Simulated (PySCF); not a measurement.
Computed shifts of a molecule C₄H₄N₂, PBE0/pcSseg-1 (PySCF), GIAO, gas phase, equivalent atoms averaged, in ppm (number of nuclei): ¹³C: 181.0 (1), 167.4 (2), 143.8 (1). ¹⁵N: 395.2 (2). ¹H: 8.43 (2), 7.12 (2). References: ¹³C against TMS (σ = 186.3 ppm); ¹⁵N against NH3 (σ = 267.4 ppm); ¹H against TMS (σ = 31.56 ppm), references at their B3LYP-D3(BJ)/def2-TZVP geometries, non-relativistic. Geometry: B3LYP-D3(BJ)/def2-SVP. One conformer was computed; it need not be the lowest.

**Question.** Which structure fits?
(A) C=C/C=N/C#N
(B) N#CC1=NCC1
(C) C=C1C=NC=N1
(D) C=C1N=CC=N1

**Answer.** D, C=C1N=CC=N1
